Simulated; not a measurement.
Reactions of CH₇NSSi, SMILES `CS[SiH2]N`.

Gas-phase electronic energies from the program, PBE0-D4/def2-TZVP geometries. CCSD(T)/CBS adds triple-zeta CCSD(T) − MP2 to the extrapolated MP2 energy (def2 sets, frozen cores). This one scheme is used for every species. DFT in def2-TZVPP. Open shells (•) are unrestricted, without spin–orbit coupling. Each species was taken in one conformer, which may not be the lowest.

```json
{"reaction": "`CS[SiH2]N` → `NCS[SiH3]`", "CCSD(T)/CBS(def2) (kcal/mol)": "32.6"}
{"reaction": "`CS[SiH2]N` → `NC([SiH3])S`", "CCSD(T)/CBS(def2) (kcal/mol)": "46.6"}
{"reaction": "`CS[SiH2]N` → H₂ + `CS[Si]N`", "CCSD(T)/CBS(def2) (kcal/mol)": "?"}
{"reaction": "`CS[SiH2]N` + `[AlH2][SH]` → `N[SiH2][S][AlH2]` + CH₃SH", "CCSD(T)/CBS(def2) (kcal/mol)": "-1.6"}
{"reaction": "`CS[SiH2]N` → CH₃SH + `N[SiH]`", "CCSD(T)/CBS(def2) (kcal/mol)": "53.5"}
{"reaction": "`CS[SiH2]N` → `[SiH3]NCS`", "CCSD(T)/CBS(def2) (kcal/mol)": "33.8"}
{"reaction": "`CS[SiH2]N` + `C[SiH2]O` → `C[SiH2]O[SiH2]N` + CH₃SH", "CCSD(T)/CBS(def2) (kcal/mol)": "?"}
{"reaction": "`CS[SiH2]N` → `NC[SiH2]S`", "CCSD(T)/CBS(def2) (kcal/mol)": "22.6"}
{"reaction": "`CS[SiH2]N` + `O[SiH3]` → `CS[SiH2]O[SiH3]` + NH₃", "CCSD(T)/CBS(def2) (kcal/mol)": "?"}
{"reaction": "`CS[SiH2]N` → `[CH3]`• + `N[SiH2][S]`•", "CCSD(T)/CBS(def2) (kcal/mol)": "79.6"}
```

(1) Fill in the missing values. (An estimate is asked.)

Largest T1 diagnostic: 0.017, for `N[SiH2][S]`•.

Answers

(1) Computed: `CS[SiH2]N` → H₂ + `CS[Si]N`: +32.4 kcal/mol; `CS[SiH2]N` + `C[SiH2]O` → `C[SiH2]O[SiH2]N` + CH₃SH: -14.8 kcal/mol; `CS[SiH2]N` + `O[SiH3]` → `CS[SiH2]O[SiH3]` + NH₃: -15.6 kcal/mol.

Wall times of runs on species here (2 to 14 atoms): PBE0-D4/def2-TZVPP single point (18 runs), 0.05 to 13 s each; PBE0-D4/def2-TZVP relaxation (18 runs), 0.15 s to 3.6 min each; PBE0-D4/def2-TZVP vibrational analysis (13 runs), 0.15 s to 3.6 min each; CCSD(T)/def2-TZVPP single point (18 runs), 0.1 s to 12 min each. They ran on 2 to 4 threads of various AMD EPYC, Arm Neoverse and Intel Xeon processors (where recorded). Some hosts were shared, and the program was a development build.
